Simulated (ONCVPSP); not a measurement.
Configuration tests for V (Z = 23) (ONCV)

* Element: vanadium
* Generator: ONCVPSP 4.0.1
* Type: optimised norm-conserving Vanderbilt (ONCV)
* Functional: PBEsol
* Relativity: scalar-relativistic
* Frozen core: [Ne]
* Valence charge: 13
* Reference configuration: 3s2 3p6 3d3 4s1 4p1
* Partial waves: 3s+4s: rc 1.30 bohr, ncon 4, nbas 9, qcut 8.4 1/bohr, 2 projectors; 3p+4p: rc 1.85 bohr, ncon 5, nbas 10, qcut 7.8 1/bohr, 2 projectors; 3d: rc 1.10 bohr, ncon 5, nbas 9, qcut 7.4 1/bohr, 2 projectors, debl 3.5 Ha
* Local potential: polynomial inside 0.80 bohr (lpopt 5, dvloc0 1 Ha)
* Core correction: none

Energies are relative to the spin-unpolarised reference configuration 3s2 3p6 3d3 4s1 4p1; without spin polarisation the order of configurations can differ from experiment. Not all tests gave a result: 1 of 4 tests not solved or not reliable.

```tsv
valence configuration	charge	ΔE all-electron (eV)	error AE − PS (meV)
3s2 3p6 3d3 4s2 4p0	0	-3.368	+0.3
3s2 3p6 3d3 4s1 4p0	+1	4.382	-0.3
3s2 3p6 3d3 4s0 4p0	+2	18.586	-0.4
```

The ONCVPSP run behind this took 3.6 s of wall time on one thread (processor not recorded).
